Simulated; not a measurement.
Results of a calculation; reference values are marked as such.
Zr4+, 36 electrons, occupied as [Ar] 3d9 4s2 4p6 5p1 (not the ground configuration).

Level of theory: scalar-relativistic Kohn-Sham, BLYP, spin-polarised, spherical densities, point nucleus; open shells are filled with parallel spins first (spin-orbit coupling, left out, can overturn this in heavy ions) (a radial shooting solver on a logarithmic mesh with Libxc functionals).

Energy parts (eV):
| part | energy |
|---|---|
| total | -97657.075 |
| kinetic | 100431.936 |
| electron-nucleus | -232809.615 |
| Hartree | 37764.218 |
| exchange-correlation | -3043.614 |

Orbitals (lengths in bohr, moments of r in powers of bohr):
orbital  occ.  eigenvalue (eV)      <r^4>     <r^2>
1s up       1        -17904.32  8.871e-06  0.001853
1s down     1        -17904.27  8.871e-06  0.001853
2s up       1        -2548.756   0.001672   0.03116
2s down     1        -2547.272   0.001670   0.03114
2p up       3        -2281.405   0.001200   0.02454
2p down     3        -2280.268   0.001198   0.02452
3s up       1        -474.9734    0.08678    0.2366
3s down     1        -472.9735    0.08714    0.2371
3p up       3        -387.8680    0.09617    0.2427
3p down     3        -385.8622    0.09672    0.2433
3d up       5        -245.8532     0.1069    0.2348
3d down     4        -243.6580     0.1082    0.2360
4s up       1        -106.7406      3.243     1.480
4s down     1        -106.3080      3.262     1.485
4p up       3         -82.7090      4.861     1.785
4p down     3         -82.3323      4.872     1.790
5p up       1         -31.0949      121.1     9.315

The highest occupied level is 5p up at -31.095 eV. The density falls to 0.001 e/bohr^3 at r = 3.95 bohr. Spin moment in Bohr magnetons: 2.

Cost: the calculation behind this took 0.18 s of wall time on one thread (processor not recorded).
